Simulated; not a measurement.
Reaction (cleavage of the Si–B bond): `CB[SiH2]SC` + CH₃OH → `CO[SiH2]SC` + `BC`

Isolated molecules relaxed with PBE0-D4/def2-TZVP; ΔE leaves out vibrations. CBS: MP2 limit from def2 TZ/QZ plus the TZ coupled-cluster correction, frozen cores. This one scheme is used for every species. Functionals use def2-TZVPP. B3LYP here is the variant with VWN-RPA as its local correlation; programs differ in this. One conformer a species, not always the lowest.

(1) Is it downhill or uphill in electronic energy at CCSD(T)/CBS, and by how much? (Estimate.)

(2) What do these levels give: r2SCANh-D4, B3LYP, r2SCAN0, LC-ωPBE, HF/def2-TZVPP, SCS-MP2/def2-QZVPP? (An estimate is asked.)

Largest T1 diagnostic among the species: 0.011.

Answers

(1) The program gave: Downhill: ΔE = -116.8 kJ/mol.

(2) The calculation gave: r2SCANh-D4 -114.9, B3LYP -118.3, r2SCAN0 -115.8, LC-ωPBE -110.3, HF/def2-TZVPP -135.7, SCS-MP2/def2-QZVPP -127.3 kJ/mol.

At CCSD(T), def2-SVP lies +8.2 kJ/mol from the extrapolated value and def2-TZVPP −0.4 kJ/mol. In def2-TZVPP, CCSD(T) changes the Hartree–Fock value by +18.5 kJ/mol (the triples alone add +1.7 kJ/mol) and MP2 changes it by +10.4 kJ/mol.

Wall times of runs on species here: PBE0-D4/def2-TZVP vibrational analysis (4 runs), 29 s to 4.3 min each. They ran on 2 to 4 threads of AMD EPYC 7R13 (where recorded), plus one NVIDIA H100 GPU for one of the runs. Some shared hosts and GPUs; development build.
